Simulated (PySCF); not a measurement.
# Two-component Hartree-Fock for Db⁶⁰⁺ (dubnium, charge +60)

Start: [Kr] 4d9; 4d3/2 filled at m_j = -3/2, -1/2, +1/2, +3/2; 4d5/2 filled at m_j = -3/2, -1/2, +1/2, +3/2, +5/2. Calculated with PySCF 2.14 in an even-tempered Gaussian basis (16 s from 11 bohr⁻², ratio 2.8; 14 p from 14 bohr⁻², ratio 2.8; 9 d from 14 bohr⁻², ratio 2.8; 3 f from 58 bohr⁻², ratio 3): generalised Hartree-Fock with the X2C-1e Hamiltonian and a Gaussian nucleus; one run each with spin-orbit coupling (SO) switched off, then screened by Boettger's factors.

```csv
spinor shell,electrons,"ε, spin-free (eV)","ε, screened SO (eV)",weight of nominal j (screened SO),"rms radius, screened SO (bohr)"
1s1/2,2,-165253.9,-165060.3,1.000,0.0123
2s1/2,2,-35480.8,-35418.1,1.000,0.0500
2p1/2,2,-28660.5,-34409.6,1.000,0.0412
2p3/2,4,-28660.5,-26855.8,1.000,0.0526
3s1/2,2,-11819.6,-11798.4,1.000,0.128
3p1/2,2,-9943.8,-11340.6,1.000,0.120
3p3/2,4,-9943.8,-9483.8,1.000,0.142
3d3/2,4,-8611.9,-8813.1,1.000,0.122
4s1/2,2,-5302.0,-5294.6,1.000,0.266
4p1/2,2,-4630.2,-5093.3,1.000,0.261
4p3/2,4,-4630.2,-4475.0,1.000,0.299
4d3/2,4,-4111.0,-4177.4,0.999,0.281
4d5/2,5,-4111.0,-4062.1,1.000,0.290
```

Where does 3d5/2 lie, and what is the 3d spin-orbit splitting (screened SO)?

At -8466.0 eV, 347.02 eV above 3d3/2.

```json
{"quantity": "E (hartree)", "spin-free": "-36641.79004", "screened SO": "-36865.75632"}
{"quantity": "M_J", "spin-free": "5/2", "screened SO": "5/2"}
{"quantity": "⟨J²⟩", "spin-free": "8.750", "screened SO": "8.750"}
{"quantity": "⟨L²⟩", "spin-free": "6.000", "screened SO": "6.451"}
{"quantity": "⟨S²⟩", "spin-free": "0.750", "screened SO": "1.201"}
```

Each row is a mean over spinors that exchange with the open shell spreads, by up to 21.953 eV (4p3/2).

Breit and QED terms are absent; they matter most for the inner s and p1/2 levels.

Densities and radii are taken from the X2C orbitals without a picture-change correction, which distorts them close to the nucleus.

Without spin-orbit coupling the j labels of p, d and f shells carry no meaning; the spin-free column gives the mean over the occupied spinors of each nl shell.

Run times: two timed runs behind this took 8.9 s of wall time each, on one thread of Arm Neoverse V1. The hosts were shared with other jobs, which can slow a run. Work shared with other runs, such as the integrals, isn't counted.
